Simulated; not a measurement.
Spin states of [tetrasilane]+, started from a rough parent molecule geometry. Each multiplicity (2, 4) was relaxed separately from this start (or a copy with other small noise):

```xyz
14

Si     2.1071    -0.8559     0.9265
Si     1.0932     1.0964     0.2763
Si    -0.6830     0.7443    -1.1814
Si    -2.3851    -0.5238    -0.2260
H      3.2901    -0.7387     1.7336
H      1.1679    -1.7496     1.6678
H      2.5265    -1.6458    -0.2970
H      2.0930     2.0602    -0.3220
H      0.5907     1.8132     1.4298
H     -0.2332     0.1887    -2.4195
H     -1.3185     2.1133    -1.6493
H     -2.8321     0.0535     1.0721
H     -3.5634    -0.6963    -1.0630
H     -1.8532    -1.8596     0.0521
```

Charge 1. Energies are electronic, without zero-point terms. Only these multiplicities were tried. The multiplicity alone is fixed; the spatial state is the one that the search reached.

Results with PBE0/def2-TZVP (unrestricted):

```json
[
 {"state": "doublet", "ΔE (kcal/mol)": "0.0", "<S²>": "0.76", "point group": "C2", "bonding": "same bonds", "Hessian": "minimum"},
 {"state": "quartet", "ΔE (kcal/mol)": "77.1", "<S²>": "3.76", "point group": "Cs", "bonding": "complex of H7Si3 + H3Si (closest contact Si···Si 3.0 Å, total charge +1)", "Hessian": "minimum"}
]
```

- doublet: Distances (Å): Si1–Si2 2.414, Si1–H5 1.486, Si1–H6 1.478, Si1–H7 1.478, Si2–Si3 2.389, Si2–H8 1.480, Si2–H9 1.480, Si3–Si4 2.414 (the first ones only); angles (°): Si2–Si1–H5 100.1, Si2–Si1–H6 105.5, Si2–Si1–H7 108.4, H5–Si1–H6 114.3, H5–Si1–H7 113.3, H6–Si1–H7 113.8, Si1–Si2–Si3 90.2, Si1–Si2–H8 115.5 (the first ones only).
- quartet: Distances (Å): Si1–Si2 2.419, Si1–H5 1.495, Si1–H6 1.478, Si1–H7 1.478, Si2–Si3 2.595, Si2–H8 1.481, Si2–H9 1.480, Si3–H10 1.488 (the first ones only); angles (°): Si2–Si1–H5 96.8, Si2–Si1–H6 109.3, Si2–Si1–H7 109.4, H5–Si1–H6 112.7, H5–Si1–H7 112.6, H6–Si1–H7 114.5, Si1–Si2–Si3 73.9, Si1–Si2–H8 112.4 (the first ones only); closest contact between the pieces: Si3···Si4 2.97.

doublet: On the way the run lingered on a plateau 5.44 kcal/mol above its end.
quartet: Which piece holds the charge and spin is not read from the run.
